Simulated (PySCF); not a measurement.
## Heavy-atom effects in `[CH3][Cd][CH3]`, C₂H₆Cd

Geometry:
```tsv
atom	x (Å)	y (Å)	z (Å)
Cd1	0.023	0.018	0.000
C2	-0.002	-0.014	2.213
H3	-0.438	0.902	2.613
H4	1.005	-0.110	2.618
H5	-0.593	-0.855	2.579
C6	0.005	0.017	-2.212
H7	-1.018	0.016	-2.590
H8	0.508	-0.867	-2.605
H9	0.510	0.895	-2.614
```

[PySCF 2.14.0: GIAO shieldings; PBE/pcJ-1 (dyall-v2z on Cd), gas phase, Gaussian nuclear model, structure from GFN2-xTB] The geometry comes from tight binding, so the shape of the complex may be an artefact.

Equivalent atoms are averaged.

Isotropic shieldings, non-relativistic:
| atoms | σ (ppm) |
| --- | --- |
| Cd1 | 3217 |
| C2/C6 | 190.2 |
| H3/H4/H5/H7/H8/H9 | 31.83 |

(1) Give the shieldings of the two-component calculation and the changes.

(2) How much does spin–orbit coupling lower the total energy, and what happens to the HOMO–LUMO gap?

Answers

(1) 
```tsv
atoms	place against the nearest atom past Zn	scalar change	spin change	σ, full (ppm)
Cd1	itself	+45	+711	3973
C2/C6	bonded	-6.0	-6.4	177.7
H3/H4/H5/H7/H8/H9	2 bonds away	-0.27	-0.06	31.51
```

Scalar change: spin-free X2C less non-relativistic. Spin change: spin–orbit X2C less spin-free X2C; at a heavy nucleus it also holds the spin-dependent field terms, which shield all compounds of the element alike (a few ppm at F already). Among H and C the largest spin change is at C2/C6 (bonded): deshielded by 6.4 ppm, so its chemical shift rises against a spin-free estimate.

(2) With screened-nuclear spin–orbit coupling the energy falls by 17.3 eV, nearly all of it in the cores of the heavy atoms; the gap goes from 4.88 to 4.82 eV.

Run times: 3 timed runs behind this (PBE/pcJ-1 Cd:dyall-v2z NMR shielding; inputs of 9 atoms) needed 13 to 37 s of wall time each, on one thread of Intel Xeon Platinum 8488C. The hosts were shared, so the times are rough.
